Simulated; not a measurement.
Results at the PBE0-D4/def2-TZVP geometry: size of the dipole moment (ωB97M-V/def2-TZVPP) 3.74 D; LUMO energy (PBE0/def2-TZVPP) -0.75 eV; HOMO energy (ωB97M-V/def2-TZVPP) -10.95 eV.

Each molecule was computed in one conformer, which needn't be the lowest.

**Question.** Which molecule gave them?
A. `CB[SiH2][AlH2]`
B. `F[SiH]1C[SiH2]O1`
C. `OB(O)OC[SiH3]`
D. `[OH][Ga]([F])[CH2][SiH3]`

**Answer.** D. The others give `OB(O)OC[SiH3]`: 2.54, 0.21, -10.93; `CB[SiH2][AlH2]`: 0.78, -2.42, -9.07; `F[SiH]1C[SiH2]O1`: 2.18, -0.26, -10.64.

Wall time of a run on species here: PBE0-D4/def2-TZVP vibrational analysis, 4.4 min. It ran on 2 threads of Arm Neoverse V1. Shared host; development build.
